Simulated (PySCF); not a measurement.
# $^{29}$Si chemical shifts

Computed data (PySCF): GFN2-xTB geometry, shielding tensors at PBE0/pcSseg-1 (GIAO). Single conformer, in vacuum, equivalent nuclei averaged, relativity neglected.

Shieldings were converted by a linear fit to measured shifts: $^{29}$Si (scatter 8.9 ppm rms, 25.8 ppm with the 6 outliers that the fit left out vs TMS, solution or neat liquid). A few per cent of atoms miss by over 2 rms, more outside the fitted compound classes.

Q: Give the $^{29}$Si shifts of `FC(F)(F)SCS[SiH2][SiH2][SiH3]`, `C=N[Si@@H]([SiH3])CCF`, `C=C(C)[C@@H]1CC[C@@H]1N[SiH2]F`, `C[C@@H](F)[C@@H]1CC[Si@H]1O`, `CC(C)[SiH2][C@@H](F)C=O`, `CCOC1=C[Si@H](N[SiH3])C=C1`, `C[SiH](C)C[C@@H](F)C=O`, `F[Si@@H]1CC(=S)[C@@H](C[SiH3])C1`.

A: 
```json
{"compound": "[F:1][C:2]([F:3])([F:4])[S:5][CH2:6][S:7][SiH2:8][SiH2:9][SiH3:10]", "environment": "Si8: silicon bonded to S, Si, 2 H", "δ (ppm)": "-46.3"}
{"compound": "[F:1][C:2]([F:3])([F:4])[S:5][CH2:6][S:7][SiH2:8][SiH2:9][SiH3:10]", "environment": "Si10: silicon bonded to Si, 3 H", "δ (ppm)": "-101.6"}
{"compound": "[F:1][C:2]([F:3])([F:4])[S:5][CH2:6][S:7][SiH2:8][SiH2:9][SiH3:10]", "environment": "Si9: silicon bonded to 2 Si, 2 H", "δ (ppm)": "-114.3"}
{"compound": "[CH2:1]=[N:2][Si@@H:3]([SiH3:4])[CH2:5][CH2:6][F:7]", "environment": "Si3: silicon bonded to C, N, Si, H", "δ (ppm)": "-33.6"}
{"compound": "[CH2:1]=[N:2][Si@@H:3]([SiH3:4])[CH2:5][CH2:6][F:7]", "environment": "Si4: silicon bonded to Si, 3 H", "δ (ppm)": "-99.4"}
{"compound": "C=C(C)[C@@H]1CC[C@@H]1N[SiH2]F", "environment": "silicon bonded to F, N, 2 H", "δ (ppm)": "-25.1"}
{"compound": "C[C@@H](F)[C@@H]1CC[Si@H]1O", "environment": "silicon bonded to 2 C, O, H, in a 4-membered ring", "δ (ppm)": "-5.8"}
{"compound": "CC(C)[SiH2][C@@H](F)C=O", "environment": "silicon bonded to 2 C, 2 H", "δ (ppm)": "-27.5"}
{"compound": "[CH3:1][CH2:2][O:3][C:4]1=[CH:5][Si@H:6]([NH:7][SiH3:8])[CH:9]=[CH:10]1", "environment": "Si6: silicon bonded to 2 C, N, H, in a 5-membered ring", "δ (ppm)": "-20.6"}
{"compound": "[CH3:1][CH2:2][O:3][C:4]1=[CH:5][Si@H:6]([NH:7][SiH3:8])[CH:9]=[CH:10]1", "environment": "Si8: silicon bonded to N, 3 H", "δ (ppm)": "-52.9"}
{"compound": "C[SiH](C)C[C@@H](F)C=O", "environment": "silicon bonded to 3 C, H", "δ (ppm)": "-26.1"}
{"compound": "[F:1][Si@@H:2]1[CH2:3][C:4](=[S:5])[C@@H:6]([CH2:7][SiH3:8])[CH2:9]1", "environment": "Si2: silicon bonded to 2 C, F, H, in a 5-membered ring", "δ (ppm)": "19.0"}
{"compound": "[F:1][Si@@H:2]1[CH2:3][C:4](=[S:5])[C@@H:6]([CH2:7][SiH3:8])[CH2:9]1", "environment": "Si8: silicon bonded to C, 3 H", "δ (ppm)": "-69.8"}
```

Time and hardware: 8 timed runs behind this (PBE0/pcSseg-1 NMR shielding; inputs of 17 to 24 atoms) took 29 s to 2.4 min of wall time each (median 76 s), on one thread of various Arm Neoverse processors. The hosts were shared, so the times are rough.
